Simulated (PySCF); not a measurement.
# Computed vibrations of [Tl(OCH3)2]−

[Tl(OCH3)2]− (singlet). PySCF 2.14.0, RKS B3LYP, Tl def2-SVP with ECP60, O def2-SVP, C def2-SVP, H def2-SVP; non-relativistic Hamiltonian with scalar-relativistic core potentials where named; density fitting; no spin-orbit coupling. Central differences of gradients.

```xyz
11

Tl    0.0000    0.0000   -0.4957
O     1.7707    0.0693    0.9363
C     1.8954    0.0622    2.2917
H     2.9025   -0.3108    2.6388
H     1.7993    1.0740    2.7795
H     1.1568   -0.5771    2.8432
O    -1.7707   -0.0693    0.9363
C    -1.8954   -0.0622    2.2917
H    -2.9025    0.3108    2.6388
H    -1.7993   -1.0740    2.7795
H    -1.1568    0.5771    2.8432
```

Run from Python with OMP_NUM_THREADS=2. Where DIIS fails, smearing, a level shift and second-order steps follow.
It took 2.2 min on 2 threads of Arm Neoverse V1 (shared host).

Q: What are the harmonic wavenumbers and infrared intensities?

A: Modes are labelled in C2; negative numbers are unstable modes, those under 60 cm⁻¹ near the noise; a finer grid moves soft modes by up to 10 cm⁻¹.
```csv
cm⁻¹,km/mol,symmetry
40,0.0,a
46,0.2,b
77,0.5,a
94,17.5,b
117,1.6,b
121,1.5,a
192,19.4,a
309,128.0,b
332,61.0,a
1150,160.7,b
1178,479.6,a
1181,2.0,b
1184,11.1,a
1191,93.8,a
1191,2.3,b
1447,14.3,b
1450,1.4,a
1457,21.8,b
1460,0.7,a
1480,73.2,b
1495,319.5,a
2747,754.9,b
2749,44.9,a
2763,325.7,b
2766,478.1,a
2821,180.5,b
2836,316.7,a
```

Q: Is this a minimum?

A: Yes, within the noise of the softest modes. Ideal gas at 298.15 K and 1 bar: S = 414.3 J/(mol K), Cp = 111.5 J/(mol K), H − H(0 K) = 26.0 kJ/mol (rigid rotor, harmonic modes, spin degeneracy alone; the modes under 60 cm⁻¹ make these uncertain).
